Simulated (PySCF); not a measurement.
# Spin-rotation constants: SMILES [SeH]C1CC1, C₃H₆Se

Molfile (atoms numbered from 1):
```
C3H6Se
     RDKit          3D

 10 10  0  0  0  0  0  0  0  0999 V2000
    1.6586   -1.1951   -0.7457 Se  0  0  0  0  0  2  0  0  0  0  0  0
    0.2642   -0.4257    0.3763 C   0  0  0  0  0  0  0  0  0  0  0  0
   -1.1083   -0.2698   -0.1986 C   0  0  0  0  0  0  0  0  0  0  0  0
   -0.2686    0.9379    0.0676 C   0  0  0  0  0  0  0  0  0  0  0  0
    2.7098   -0.3250   -0.2585 H   0  0  0  0  0  0  0  0  0  0  0  0
    0.3586   -0.7342    1.4102 H   0  0  0  0  0  0  0  0  0  0  0  0
   -1.9545   -0.4727    0.4407 H   0  0  0  0  0  0  0  0  0  0  0  0
   -1.2640   -0.5550   -1.2293 H   0  0  0  0  0  0  0  0  0  0  0  0
    0.1370    1.4649   -0.7832 H   0  0  0  0  0  0  0  0  0  0  0  0
   -0.5239    1.5793    0.8980 H   0  0  0  0  0  0  0  0  0  0  0  0
  1  2  1  0
  2  3  1  0
  3  4  1  0
  4  2  1  0
  1  5  1  0
  2  6  1  0
  3  7  1  0
  3  8  1  0
  4  9  1  0
  4 10  1  0
M  END
```

Computed, not measured: GIAO B97-2/pcSseg-1 magnetisability, rotational g tensor and spin-rotation constants, non-relativistic, gas phase (PySCF). Geometry: GFN2-xTB.

The calculation is non-relativistic, which matters for the atoms heavier than Zn.

Give the nuclear spin-rotation constants along the inertial axes (H = +C I·J) beside the isotropic shieldings.

Rotational constants 15.5671, 2.4874, 2.3596 GHz. A star marks the isotopologue with that one atom substituted, in its own axes.
```csv
atom,isotope,Caa (kHz),Cbb (kHz),Ccc (kHz),mean (kHz),σ (ppm)
H5,1H,-1.959,0.087,-0.253,-0.708,29.2
H6,1H,-1.720,-0.239,0.046,-0.638,29.7
H7,1H,-0.845,-0.178,-0.199,-0.407,31.0
H8,1H,-1.594,-0.186,-0.085,-0.622,31.2
H9,1H,-1.642,-0.212,-0.054,-0.636,31.3
H10,1H,-0.858,-0.162,-0.207,-0.409,30.9
Se1,77Se*,15.562,4.890,4.037,8.163,1674.4
C2,13C*,2.070,0.344,0.307,0.907,173.2
C3,13C*,1.565,0.458,0.218,0.747,178.1
```
For the geometry as given, no vibrational averaging.

How do the rotational constants and the g tensor change when H5, H6, H7, H8, H9, H10 are replaced by deuterium?

Constants 10.9206, 2.1789, 2.0571 GHz; g 0.0415, -0.0046, 0.0036, against 0.0594, -0.0050, 0.0043 before.

Timing: the PySCF run behind this (10 atoms in its input) took 12 s of wall time on one thread of Intel Xeon 6975P-C, with a peak memory of 0.62 GiB. The host was shared, so the time is rough.
